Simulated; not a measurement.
Pulling on the B1–H2 bond in BH6N (SMILES B.N) (multiplicity 1 held, fragments rigid). Energies count from the point at 1.208 Å.
Geometry at that point (charge 0, multiplicity 1):
```xyz
8

B      0.24111     0.71647     0.54143
H      1.06053     0.26654     1.30683
H      0.69017     1.54277    -0.21704
H     -0.78509     1.06009     1.07862
N     -0.18886    -0.56121    -0.42411
H     -0.58239    -1.31761     0.12826
H      0.61665    -0.92531    -0.92480
H     -0.88340    -0.28034    -1.11029
```

Restricted levels (R-, RO-) in cc, def2 and unpolarised 6-31G sets keep to the state of the molecule at rest. Active spaces are followed from a long bond inwards. Levels need not reach the same state.

Cores are frozen in the correlated methods.

Run with an electronic-structure code (Gaussian orbitals). Values without a source in brackets are computed.

R-PBE/cc-pVTZ gives 117.05 kcal/mol for the energy at R = 3.866 Å.

Question: How do the other levels lie against it? Give each less PBE: R-r2SCAN/cc-pVTZ, R-B3LYP/cc-pVTZ, R-wB97X-V/cc-pVTZ, R-MP2/cc-pVTZ, R-CCSD(T)/cc-pVTZ, SC-NEVPT2 on CASSCF(2,2)/cc-pVTZ, FIC-MRCISD+Q on CASSCF(2,2)/cc-pVTZ.

Answer: R-r2SCAN/cc-pVTZ 6.63; R-B3LYP/cc-pVTZ 7.22; R-wB97X-V/cc-pVTZ 23.90; R-MP2/cc-pVTZ 23.41; R-CCSD(T)/cc-pVTZ -28.09; SC-NEVPT2 on CASSCF(2,2)/cc-pVTZ -13.88; FIC-MRCISD+Q on CASSCF(2,2)/cc-pVTZ -10.70 kcal/mol. 4 of 7 lie above PBE; the widest gap is to R-CCSD(T)/cc-pVTZ. With the bond stretched this far, restricted CCSD(T) falls well below both multireference levels, which is a failure of the method on a closed-shell reference and not the bond's true energy.

Doubts at one or more of the structures used: a restricted determinant that unrestricted orbitals would lower (R-PBE/cc-pVTZ, R-r2SCAN/cc-pVTZ, R-B3LYP/cc-pVTZ, R-wB97X-V/cc-pVTZ, R-MP2/cc-pVTZ, R-CCSD(T)/cc-pVTZ); other coupled-cluster roots lie near (R-CCSD(T)/cc-pVTZ); T1 above 0.05 (R-CCSD(T)/cc-pVTZ).

The program is an electronic-structure code.
